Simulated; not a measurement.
Basis-set extrapolation for C₃H₅ClOSi, SMILES `C=C1C[Si]1(O)Cl` (PBE0-D4/def2-TZVP geometry, frozen core). Multiplicity 1, RHF reference.

|  | def2-TZVPP | def2-QZVPP |
| --- | --- | --- |
| HF | -939.942796 | -939.973250 |
| MP2 correlation | -1.023483 | -1.102697 |
| CCSD(T) correlation | -1.114592 | not run |

Energies in hartree. Use E(X) = E(∞) + A·exp(−7.88·√X) for Hartree–Fock and E(X) = E(∞) + B·X^(−2.97) for correlation, with X = 3 and 4, and add CCSD(T) minus MP2 of the smaller set to the MP2 limit.

Question: What is the CCSD(T) energy at the basis-set limit?

Answer: HF limit: -939.973250 + (-0.030454) × 0.13774 = -939.97744. MP2 limit: -1.102697 + (-0.079214) × 0.74074 = -1.16137. Higher-order term: -1.114592 − (-1.023483) = -0.09111. Total: -941.22992 hartree, 108.3 kcal/mol below CCSD(T)/def2-TZVPP.

Wall-clock times of runs on this molecule (11 atoms): PBE0-D4/def2-TZVPP single point, 4.1 s; CCSD(T)/def2-TZVPP single point, 4.6 min. They ran on 4 threads of Arm Neoverse V1. The hosts were shared, so the times are rough. The program was a development build.
